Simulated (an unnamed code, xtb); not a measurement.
## CH8Si2Sn: which of two structures lies lower

Structure I is `C[SiH2][Sn][SiH3]`, a singlet and structure II is a singlet given by its coordinates. Both are isolated molecules in the gas phase, relaxed with r2SCAN-D4/def2-SVP; the shapes shown needn't be the lowest conformers.

I (Å):

```xyz
12

C    -2.6771    2.3148   -0.5717
Si   -1.8166    0.7570    0.0681
Si   -0.4691   -1.5711    2.4285
Sn   -0.2798    1.0620    2.2100
H    -3.2051    2.1136   -1.5179
H    -3.4167    2.6844    0.1562
H    -1.9492    3.1219   -0.7505
H    -2.8288   -0.3417    0.2288
H    -0.8382    0.2714   -0.9708
H    -0.5966   -2.3172    1.1338
H     0.6167   -2.2233    3.2294
H    -1.7548   -1.7778    3.1826
```

II (Å):

```xyz
12

C     2.1219   -0.2864   -0.0139
Si    1.6264   -1.0477    1.6310
Si    0.8986    0.3427    3.3488
Sn   -1.2937   -0.8986    2.5328
H     3.1215    0.1688    0.0691
H     1.4067    0.5019   -0.2940
H     2.1456   -1.0411   -0.8150
H     0.2729   -1.8134    1.3425
H     2.4784   -2.2113    2.0270
H     1.1402    1.7785    3.0121
H     1.5308   -0.0110    4.6555
H    -1.2232    0.2928    1.2047
```

Close contacts (Å): C1–Si2 1.88, Si2–Si3 2.33, Si2–Sn4 3.06, Si3–Sn4 2.65, C1–H5 1.10, C1–H6 1.10, C1–H7 1.10, Si2–H8 1.58, Si2–H9 1.50, Si3–H10 1.49, Si3–H11 1.49, Sn4–H8 2.17, Sn4–H12 1.79.

Estimate E(II) − E(I) at the level CCSD(T)/def2-SVP + ΔMP2/def2-TZVPP.

Too close to call at this level: CCSD(T)/def2-SVP + ΔMP2/def2-TZVPP gives E(II) − E(I) = +6.89 kJ/mol.

Level by level:

```csv
level,geometry,E(II) − E(I) (kJ/mol),departure from the last row (kJ/mol),"job, with rough time for the two"
r2SCAN-D4/def2-SVP,r2SCAN-D4/def2-SVP,−2.16,−9.05,"optimisation, 1.9 min"
HF/def2-SVP,r2SCAN-D4/def2-SVP,+44.54,+37.65,part of the CCSD(T) run
MP2/def2-SVP,r2SCAN-D4/def2-SVP,+13.09,+6.20,part of the CCSD(T) run
CCSD(T)/def2-SVP,r2SCAN-D4/def2-SVP,+15.47,+8.58,single point
CCSD(T)/def2-SVP + ΔMP2/def2-TZVPP,r2SCAN-D4/def2-SVP,+6.89,,"single point, 27 s"
```

r2SCAN-D4/def2-SVP puts the two in the other order. The largest departure from CCSD(T)/def2-SVP + ΔMP2/def2-TZVPP is that of HF/def2-SVP, 37.65 kJ/mol. Levels run at GFN2-xTB geometries aren't shown. The last row adds to CCSD(T) the change of the MP2 difference between the two basis sets, here −8.58 kJ/mol.

With harmonic frequencies from r2SCAN-D4/def2-SVP (ideal gas, rigid rotor, one conformer each, 400 K, 1 atm): on the last row, ΔE + ΔZPE = +5.25 kJ/mol. A mode under 50 cm⁻¹ makes harmonic enthalpies and free energies unreliable, so none is given.

The correlated steps freeze 15 core orbitals; the filled d shell of Sn is correlated, in a basis made for valence electrons. Atoms past krypton carry core potentials in the def2 sets and no spin–orbit term is included. Programs: unnamed code; the last row on 2 threads of Intel(R) Xeon(R) 6975P-C (Granite Rapids) on a shared host.

Timing: 14 timed runs behind this (inputs of 12 atoms), on 2 threads of Intel Xeon 6975P-C (Granite Rapids). The machines were shared, and the unnamed code was a development build.
